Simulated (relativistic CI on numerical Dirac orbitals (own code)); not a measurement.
## Radial parameters of Mt LXXXIV

These numbers are calculated, not measured: Dirac-Coulomb-Breit CI, orbitals from a KLI potential per configuration, model QED, unscaled Slater integrals (own radial code, finite nucleus).

Slater integrals F^k, G^k are unscaled and averaged over j, outside the closed core [Ne]; ζ comes from projecting the Hamiltonian with its Breit term on Σ l·s of the shell.

- 3s²3p⁶3d⁸: F^2(3d,3d) = 951170, F^4(3d,3d) = 613670, ζ(3d) = 1.3691e+06 cm⁻¹; <r>(3d) = 0.1069, <r^2>(3d) = 0.01327 (bohr units).
- 3s²3p⁵3d⁹: ζ(3p) = 1.2709e+07, F^2(3p,3d) = 838240, G^1(3p,3d) = 901960, G^3(3p,3d) = 595530, ζ(3d) = 1.3633e+06 cm⁻¹; <r>(3p) = 0.1149, <r^2>(3p) = 0.01554, <r>(3d) = 0.107, <r^2>(3d) = 0.01329 (bohr units).
- 3s²3p⁴3d¹⁰: F^2(3p,3p) = 817740, ζ(3p) = 1.2711e+07 cm⁻¹; <r>(3p) = 0.1149, <r^2>(3p) = 0.01555 (bohr units).

Q: Give the Racah parameters of the d shell in 3s²3p⁶3d⁸.

A: B = F²/49 − 5F⁴/441 = 12454 cm⁻¹ and C = 35F⁴/441 = 48704 cm⁻¹.

Averages of the first 10 configurations, taken without configuration mixing, which lowers the lowest level and can move excited configurations by several eV; other configurations of the list can lie among them:

```tsv
Configuration	Parity	States	Average energy above the lowest level (eV)
3s²3p⁶3d⁸	even	45	350.8
3s²3p⁵3d⁹	odd	60	2023.0
3s²3p⁴3d¹⁰	even	15	3708.7
3s3p⁶3d⁹	even	20	4049.6
3p⁶3d¹⁰	even	1	7767.3
3s3p⁵3d¹⁰	odd	12	5718.8
3s²3p⁶3d⁷4s	even	240	4455.5
3s²3p⁶3d⁷4p	odd	720	5226.9
3s²3p⁶3d⁷4d	even	1200	5869.8
3s²3p⁴3d⁹4s	even	300	7786.9
```

The calculation behind this needed 1 s of wall time on one thread (processor not recorded).
